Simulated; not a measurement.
Two isomers of CH6GeOSi: A = `C1[O][GeH2][SiH2]1`, B = `[CH3][GeH]1[O][SiH2]1`.

Calculated with an electronic-structure code (gas phase, PBE0-D4/def2-TZVP geometries, no zero-point term in ΔE). CCSD(T)/CBS is the MP2 limit (def2-TZVPP, def2-QZVPP) plus CCSD(T) − MP2 in def2-TZVPP, frozen cores. DFT in def2-TZVPP. B3LYP here is the variant with VWN-RPA as its local correlation; programs differ in this. For Ge outer-core shells are correlated without core-valence functions, which leaves a few kJ/mol of doubt a bond. Scalar relativity is left out up to krypton.

Question: Which isomer does CCSD(T)/CBS put lower? Give the gap. (Best estimate.)

Answer: The calculation gave: B, by 27.4 kcal/mol.

Question: Give E(B) − E(A) in kcal/mol with r2SCAN-D4, PBE0-D4, MP2/def2-TZVPP, ωB97M-V, B2PLYP, BLYP-D4, B3LYP-D4. (An estimate is asked.)

Answer: the program gave: r2SCAN-D4 -27.4, PBE0-D4 -24.2, MP2/def2-TZVPP -29.0, ωB97M-V -25.4, B2PLYP -27.3, BLYP-D4 -26.1, B3LYP-D4 -25.6. None reverses the order clearly.

Question: Does the order hold for the free energy at 298.15 K (harmonic terms from PBE0-D4)? (Best estimate.)

Answer: the program gave: Yes: G(B) − G(A) = -26.5 kcal/mol. Modes under 60 cm⁻¹, often nearly free rotors, make the harmonic entropy too high.

Largest T1 diagnostic: 0.014.

At CCSD(T), def2-SVP lies +7.1 kcal/mol from the extrapolated value and def2-TZVPP +0.9 kcal/mol. From r2SCAN to r2SCAN0 (25 % exact exchange), in def2-TZVPP and without D4, E(B) − E(A) moves by +1.0 kcal/mol.

Wall times of runs on species here (10 atoms): BLYP-D4/def2-TZVPP single point (2 runs), 1.1 to 1.6 s each; B3LYP-D4/def2-TZVPP single point (2 runs), 2.5 to 3.8 s each; MP2/def2-QZVPP single point (2 runs), 13 to 16 s each; PBE0-D4/def2-TZVP vibrational analysis (2 runs), 73 to 94 s each. They ran on 4 threads of Intel Xeon 6975P-C or virtual AMD Turin. The hosts were shared, so the times are rough. The program was a development build.
